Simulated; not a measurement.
Results of a calculation; reference values are marked as such.
Cf V, 94 electrons, occupied as [Rn] 5f8 (the NIST ground configuration). Level of theory: Dirac Kohn-Sham, PBE, spin-unpolarised, spherical densities, point nucleus; open shells are shared between the two j in proportion to 2j + 1 (a radial shooting solver on a logarithmic mesh with Libxc functionals).

Spin-orbit splittings of the eigenvalues, e(l+1/2) - e(l-1/2), with zeta = 2 splitting/(2l+1) and mean radii in bohr:

2p: occ. 6; splitting (eV) 5273; zeta (eV) 3515; <r> j=l-1/2 0.04099; <r> j=l+1/2 0.05209
3p: occ. 6; splitting (eV) 1235; zeta (eV) 823.6; <r> j=l-1/2 0.1249; <r> j=l+1/2 0.1448
3d: occ. 10; splitting (eV) 240.6; zeta (eV) 96.22; <r> j=l-1/2 0.1244; <r> j=l+1/2 0.1301
4p: occ. 6; splitting (eV) 332.3; zeta (eV) 221.5; <r> j=l-1/2 0.2858; <r> j=l+1/2 0.3240
4d: occ. 10; splitting (eV) 59.53; zeta (eV) 23.81; <r> j=l-1/2 0.3182; <r> j=l+1/2 0.3293
4f: occ. 14; splitting (eV) 16.32; zeta (eV) 4.662; <r> j=l-1/2 0.3131; <r> j=l+1/2 0.3184
5p: occ. 6; splitting (eV) 84.63; zeta (eV) 56.42; <r> j=l-1/2 0.6083; <r> j=l+1/2 0.6883
5d: occ. 10; splitting (eV) 12.64; zeta (eV) 5.058; <r> j=l-1/2 0.7547; <r> j=l+1/2 0.7818
5f: occ. 8; splitting (eV) 1.851; zeta (eV) 0.5289; <r> j=l-1/2 1.070; <r> j=l+1/2 1.096
6p: occ. 6; splitting (eV) 14.87; zeta (eV) 9.911; <r> j=l-1/2 1.397; <r> j=l+1/2 1.613

Timing: the calculation behind this took 0.23 s of wall time on one thread (processor not recorded).
